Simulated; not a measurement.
Consider the formal exchange of groups at a C–Zn bond: `[CH3][Zn][NH2]` + `C=CC(F)Cl` → `C=CC(C)(F)Cl` + `[NH2][ZnH]`.

Gas-phase electronic energies from the program, PBE0-D4/def2-TZVP geometries. CBS: MP2 limit from def2 TZ/QZ plus the TZ coupled-cluster correction, frozen cores. DFT in def2-TZVPP. B3LYP here is the variant with VWN-RPA as its local correlation; programs differ in this. Scalar relativity is left out up to krypton. Each species was taken in one conformer, which may not be the lowest.

```
             level  ΔE (kcal/mol)  difference from CCSD(T)/CBS
            PBE-D4            1.8                          0.2
         r2SCAN-D4            0.8                         -0.8
           PBE0-D4            1.2                         -0.4
          B3LYP-D4            1.2                         -0.4
           ωB97X-V            0.3                         -1.3
           ωB97M-V            0.5                         -1.1
            B2PLYP            2.2                          0.6
               PBE            2.9                          1.3
            r2SCAN            1.1                         -0.5
              PBE0            2.1                          0.5
             B3LYP            2.9                          1.3
     HF/def2-TZVPP            0.0                         -1.6
    MP2/def2-TZVPP            1.7                          0.1
SCS-MP2/def2-TZVPP            1.3                         -0.3
   CCSD/def2-TZVPP            1.0                         -0.6
CCSD(T)/def2-TZVPP            1.0                         -0.6
     HF/def2-QZVPP            0.2                         -1.4
    MP2/def2-QZVPP            2.1                          0.5
SCS-MP2/def2-QZVPP            1.7                          0.1
      HF/CBS(def2)            0.2                         -1.4
     MP2/CBS(def2)            2.3                          0.7
    CCSD/CBS(def2)            1.7                          0.1
       CCSD(T)/CBS            1.6                            0
```

Largest T1 diagnostic among the species: 0.016.

The D4 term adds −1.7 kcal/mol with B3LYP and −0.9 kcal/mol with PBE0; it sums over pairs of atoms, weighted by their polarisabilities, and B3LYP, whose exchange is more repulsive, gets the larger term. From PBE to PBE0 (25 % exact exchange), in def2-TZVPP and without D4, ΔE moves by −0.8 kcal/mol. In def2-TZVPP, CCSD(T) changes the Hartree–Fock value by +1.0 kcal/mol (the triples alone add −0.1 kcal/mol) and MP2 by +1.7 kcal/mol.

Wall-clock times of runs on species here (5 to 12 atoms): PBE-D4/def2-TZVPP single point (4 runs), 1.2 to 3.2 s each; B3LYP-D4/def2-TZVPP single point (4 runs), 1.8 to 6.5 s each; B97M-V/def2-TZVPP single point (3 runs), 3.5 to 9 s each; wB97M-V/def2-TZVPP single point (4 runs), 4.8 to 15 s each; MP2/def2-QZVPP single point (2 runs), 24 to 36 s each; CCSD(T)/def2-TZVPP single point (2 runs), 2.1 to 6.3 min each. They ran on 2 to 4 threads of various AMD EPYC and Arm Neoverse processors (where recorded). Some hosts were shared with other jobs. The program was a development build.
